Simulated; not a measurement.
Stretching the B1–H3 bond in iminoborane (SMILES B=N) (multiplicity 1 held, fragments rigid). Energies count from the point at 1.167 Å.
Geometry at that point (charge 0, multiplicity 1):
| atom | x (Å) | y (Å) | z (Å) |
|---|---|---|---|
| B | 0.0000 | 0.0000 | -0.6921 |
| N | 0.0000 | 0.0000 | 0.5409 |
| H | 0.0000 | 0.0000 | -1.8589 |
| H | 0.0000 | 0.0000 | 1.5328 |

```csv
level,energy at R = 3.734 Å (kcal/mol),cost
R-HF/cc-pVDZ,196.77,-
U-HF/cc-pVDZ,90.91,-
R-MP2/cc-pVDZ,146.25,-
U-MP2/cc-pVDZ,110.60,-
R-SCS-MP2/cc-pVDZ,137.94,-
U-SCS-MP2/cc-pVDZ,114.07,-
R-CCSD/cc-pVDZ,116.71,-
U-CCSD/cc-pVDZ,111.06,-
R-CCSD(T)/cc-pVDZ,106.17,-
U-CCSD(T)/cc-pVDZ,111.38,-
R-CCSDT/cc-pVDZ,110.50,-
R-CCSDT(Q)/cc-pVDZ,110.76,-
"CASSCF(2,2)/cc-pVDZ",101.93,-
"SC-NEVPT2 on CASSCF(2,2)/cc-pVDZ",107.89,×1
"FIC-NEVPT4(SD) on CASSCF(2,2)/cc-pVDZ",110.53,×1
"FIC-MRCISD on CASSCF(2,2)/cc-pVDZ",110.27,-
"FIC-MRCISD+Q on CASSCF(2,2)/cc-pVDZ",110.86,×1
```

The rows run from 90.91 (U-HF/cc-pVDZ) to 196.77 kcal/mol (R-HF/cc-pVDZ). In cc-pVDZ the value moves R-HF 196.77, R-MP2 146.25, R-CCSD 116.71, R-CCSD(T) 106.17, a shift of -90.60 from R-HF to R-CCSD(T). At this long bond R-CCSD ends too high and the perturbative triples pull R-CCSD(T) too low (R-CCSDT(Q) gives 110.76, FIC-MRCISD+Q 110.86), which is a failure of these two methods on a closed-shell reference and not the bond's true energy.

Restricted levels (R-, RO-) in cc, def2 and unpolarised 6-31G sets keep to the state of the molecule at rest. U- levels take the lowest unrestricted solution at each point, which mixes spins at long bonds. Active spaces are followed from a long bond inwards. Curves can end on different states.

Cores are frozen in the correlated methods.

Doubts at one or more of the structures used: a restricted determinant that unrestricted orbitals would lower (R-HF/cc-pVDZ, R-MP2/cc-pVDZ, R-SCS-MP2/cc-pVDZ, R-CCSD/cc-pVDZ, R-CCSD(T)/cc-pVDZ, R-CCSDT/cc-pVDZ, R-CCSDT(Q)/cc-pVDZ); a spin-contaminated determinant (U-HF/cc-pVDZ, U-MP2/cc-pVDZ, U-SCS-MP2/cc-pVDZ, U-CCSD/cc-pVDZ, U-CCSD(T)/cc-pVDZ); other coupled-cluster roots lie near (R-CCSD/cc-pVDZ, R-CCSD(T)/cc-pVDZ, R-CCSDT/cc-pVDZ, R-CCSDT(Q)/cc-pVDZ).

Codes used: the program. Values without a source in brackets are computed.

Costs are rough ratios of core time to SC-NEVPT2 on CASSCF(2,2)/cc-pVDZ (about 0.7 s over the structures, on one shared machine); a dash marks a level with no comparable run of its own.
